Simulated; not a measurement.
The gradient vanishes at this geometry of [disiloxane]+ (point group C2).

```xyz
9

Si     1.6078    -0.2748    -0.0250
O     -0.0466    -0.2463    -0.0296
Si    -1.5993     0.3213     0.0322
H      2.0460    -1.3503    -0.9472
H      2.1709     1.0752    -0.1984
H      1.8319    -0.7917     1.3929
H     -2.4384    -0.7157     0.6794
H     -1.9225     0.2846    -1.4590
H     -1.6500     1.6975     0.5550
```
Charge +1, spin multiplicity 2.

Problem. Is this stationary point a minimum or a saddle point for r2SCAN/def2-TZVP, unrestricted? Give the evidence from the Hessian.

Solution. Minimum. Harmonic wavenumbers (cm⁻¹): 56, 93, 127, 470, 480, 507 (the lowest ones). No other multiplicity that converged ends lower. At this point <S²> = 0.76.
